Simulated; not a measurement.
Reactions of H₄SSeSi, SMILES `S[SiH2][SeH]`.

Gas-phase electronic energies from the program, PBE0-D4/def2-TZVP geometries. CCSD(T)/CBS adds triple-zeta CCSD(T) − MP2 to the extrapolated MP2 energy (def2 sets, frozen cores). This one scheme is used for every species. Functionals use def2-TZVPP. def2 core potentials past Kr. For Br, Ga, Se, Te, Zr outer-core shells are correlated without core-valence functions, which leaves a few kJ/mol of doubt a bond. Scalar relativity is left out up to krypton. One conformer a species, not always the lowest. Close contacts that the SMILES don't draw, and that count in the energies: Se···Al 2.70 Å in `[AlH2][CH2][SiH2][SeH]`.

```
                                                                           reaction  B2PLYP (kJ/mol)
        `S[SiH2][SeH]` + `[AlH2][O][SiH2]Br` → `[AlH2][O][SiH2]S` + `[SeH][SiH2]Br`                2
          `S[SiH2][SeH]` + `CS[SiH](N)[SiH3]` → `N[SiH]([SiH3])[SeH]` + `CS[SiH2]S`               -4
                `S[SiH2][SeH]` + `C[SiH2][GaH2]` → `C[SiH2][SiH2]S` + `[GaH2][SeH]`              -47
                                   `S[SiH2][SeH]` + H₂Se → `[SeH][SiH2][SeH]` + H₂S               -6
`S[SiH2][SeH]` + `[F][Zr]([F])([Cl])[Cl]` → `[F][Zr]([F])([Cl])[SeH]` + `S[SiH2]Cl`               24
                          `S[SiH2][SeH]` + `COC(F)OC` → `COC(F)[SeH]` + `CO[SiH2]S`               -4
                                           `S[SiH2][SeH]` + H₂S → `S[SiH2]S` + H₂Se                4
                     `S[SiH2][SeH]` + `[CH3][AlH2]` → `[CH3][AlH][SiH2][SeH]` + H₂S               51
     `S[SiH2][SeH]` + `[AlH2][CH2][AlH2]` → `[AlH2][CH2][SiH2][SeH]` + `[AlH2][SH]`              -82
                    `S[SiH2][SeH]` + `OC(=S)[TeH]` → `S[SiH2][TeH]` + `OC(=S)[SeH]`              -22
```

**Question.** Give the CCSD(T)/CBS values in the same order. (An estimate is asked.)

**Answer.** The program gave: 2, -3, -46, -9, 25, 0, 6, 48, -90, -18 kJ/mol.

Largest T1 diagnostic: 0.017, for `[F][Zr]([F])([Cl])[Cl]`.

Wall times of runs on species here (3 to 14 atoms): PBE0-D4/def2-TZVPP single point (28 runs), 0.25 to 4.5 s each on 2 to 4 threads, plus one NVIDIA H100 GPU for 2 of the runs; PBE0-D4/def2-TZVP vibrational analysis (24 runs), 2.9 s to 3.9 min each on 2 to 4 threads, plus one NVIDIA H100 GPU for one of the runs. They ran on various AMD EPYC, Arm Neoverse and Intel Xeon processors (where recorded). Some hosts and some GPUs were shared, and the program was a development build.
